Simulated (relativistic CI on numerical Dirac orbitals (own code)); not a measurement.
# Slater and spin-orbit integrals, Hs51+

Method of calculation: Dirac-Coulomb-Breit CI, separate exchange-only KLI orbitals for each configuration, model QED (radiative potential, 1s self-energy scaled to tabulated hydrogen-like ionisation energies), unscaled Slater integrals (own radial code, finite nucleus).

Slater integrals F^k, G^k are unscaled and averaged over j, outside the closed core [Ar] 3d10; ζ comes from projecting the Hamiltonian with its Breit term on Σ l·s of the shell.

- 4s2 4p6 4d10 4f11: F^2(4f,4f) = 423600, F^4(4f,4f) = 277280, F^6(4f,4f) = 203160, ζ(4f) = 73525 cm⁻¹; <r>(4f) = 0.25, <r^2>(4f) = 0.07119 (bohr units).
- 4s2 4p6 4d9 4f12: ζ(4d) = 351200, F^2(4f,4f) = 423060, F^4(4f,4f) = 276910, F^6(4f,4f) = 202880, F^2(4d,4f) = 374670, F^4(4d,4f) = 242990, G^1(4d,4f) = 380280, G^3(4d,4f) = 262820, G^5(4d,4f) = 193240, ζ(4f) = 73121 cm⁻¹; <r>(4d) = 0.2679, <r^2>(4d) = 0.0823, <r>(4f) = 0.2503, <r^2>(4f) = 0.07134 (bohr units).
- 4s2 4p6 4d10 4f10 5s: F^2(4f,4f) = 425930, F^4(4f,4f) = 278900, F^6(4f,4f) = 204380, ζ(4f) = 74455, G^3(4f,5s) = 60722 cm⁻¹; <r>(4f) = 0.2488, <r^2>(4f) = 0.07051, <r>(5s) = 0.4346, <r^2>(5s) = 0.2112 (bohr units).

Averages of the first 10 configurations, taken without configuration mixing, which lowers the lowest level and can move excited configurations by several eV; other configurations of the list can lie among them:

```json
{"Configuration": "4s2 4p6 4d10 4f11", "Parity": "odd", "States": "364", "Average energy above the lowest level (eV)": "52.5"}
{"Configuration": "4s2 4p6 4d9 4f12", "Parity": "even", "States": "910", "Average energy above the lowest level (eV)": "563.9"}
{"Configuration": "4s2 4p6 4d10 4f10 5s", "Parity": "even", "States": "2002", "Average energy above the lowest level (eV)": "501.8"}
{"Configuration": "4s2 4p6 4d8 4f13", "Parity": "odd", "States": "630", "Average energy above the lowest level (eV)": "1079.4"}
{"Configuration": "4s2 4p6 4d10 4f9 5s2", "Parity": "odd", "States": "2002", "Average energy above the lowest level (eV)": "968.3"}
{"Configuration": "4s2 4p5 4d10 4f12", "Parity": "odd", "States": "546", "Average energy above the lowest level (eV)": "1193.4"}
{"Configuration": "4s2 4p6 4d10 4f10 5p", "Parity": "odd", "States": "6006", "Average energy above the lowest level (eV)": "765.6"}
{"Configuration": "4s2 4p6 4d10 4f10 5d", "Parity": "even", "States": "10010", "Average energy above the lowest level (eV)": "1028.9"}
{"Configuration": "4s2 4p4 4d10 4f13", "Parity": "odd", "States": "210", "Average energy above the lowest level (eV)": "2335.5"}
{"Configuration": "4s 4p6 4d10 4f12", "Parity": "even", "States": "182", "Average energy above the lowest level (eV)": "1844.8"}
```

Timing: the run behind this took 2.1 s (wall time) on one thread (processor not recorded).
